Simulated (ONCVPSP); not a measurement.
# Hardness and transferability of assorted potentials

Generated with ld1.x 7.5 (TM, RRKJ, ultrasoft, PAW), atompaw 4.2 or ONCVPSP 4.0.1. The cutoff is in Ry: for ld1.x and atompaw files where the sum of valence levels is converged to 10 mRy in a Bessel basis, for ONCV files where the hardest occupied wave has 1 mHa per electron of residual kinetic energy. The error is the largest all-electron minus pseudo excitation energy over each file’s own test configurations (ionisations up to +4, promotions, holes and added fractions of an electron), all of which were solved. The labels leave out finer settings (local radius, basis sizes, second energies), which also bear on the numbers. Spin-polarised tests are not counted. The rows are a selection from randomly drawn settings: files with unsolved tests, undetermined cutoffs or missed reference levels are left out.

A true bound ghost makes a file unfit for plane-wave use even where its test errors are small: the radial tests pick states by their node count and pass the ghost by.

| element | potential | cutoff (Ry) | largest error (meV) | bound ghosts |
| --- | --- | --- | --- | --- |
| He | ONCV, PBE, scalar-relativistic, rc 0.55/0.45 (sp), local smoothed, core correction no, reference 1s2, qcut 11.5/15.7, projectors 2/2 | 147 | +8.3 | none |
| Sc | ONCV, revPBE, scalar-relativistic, rc 1.45/2.15/2.35 (spd), local smoothed, core correction no, reference 3s2 3p6 3d1 4s1.5 4p0.5, qcut 10.6/5.7/6.2, projectors 3/2/2 | 63 | +207 | none |
| Fe | ONCV, PBE, scalar-relativistic, rc 1.30/1.30/1.25 (spd), local smoothed, core correction yes, reference 3s2 3p6 3d6 4s2, qcut 8.4/8.2/10.6, projectors 2/1/2 | 101 | +2.1 | none |
| Co | ONCV, PBE, scalar-relativistic, rc 1.30/1.30/0.85/1.40 (spdf), local smoothed, core correction yes, reference 3s2 3p6 3d7 4s2, qcut 8.3/12.2/12.5/8.3, projectors 2/2/2/2 | 547 | -5.7 | none |
| Nb | ONCV, BLYP, scalar-relativistic, rc 2.70/2.75/2.85 (spd), local smoothed, core correction yes, reference 4d4, qcut 1.9/2.9/6.5, projectors 2/2/3 | 24 | -476 | none |
| Ac | ONCV, PBE, scalar-relativistic, rc 3.00/2.80/4.00/3.60 (spdf), local smoothed, core correction yes, reference 6s2 6p6 6d1 7s1.5 7p0.5, qcut 4.4/5.6/4/3.5, projectors 2/2/3/2 | 17 | -44 | none |
| Pa | ONCV, PBEsol, fully relativistic, rc 1.75/2.60/3.40/1.40 (spdf), local smoothed, core correction yes, reference 5f2 6s2 6p6 6d1, qcut 3.8/6.5/4.4/7.7, projectors 2/3/2/2 | 188 | -23 | s |

**Question.** Fill in the row for U: ONCV, PBE, scalar-relativistic, rc 2.30/3.10/4.00/2.00 (spdf), local smoothed, core correction no, reference 5f3 6s2 6p6 6d1 7s1, qcut 5.8/4.3/3.1/7.3, projectors 2/2/2/2.

**Answer.** cutoff 49 Ry, largest error +50 meV, bound ghosts: s.

Run times: 8 timed runs behind this took 2.2 to 13 s of wall time each (median 4.8 s), on one thread (processor not recorded).
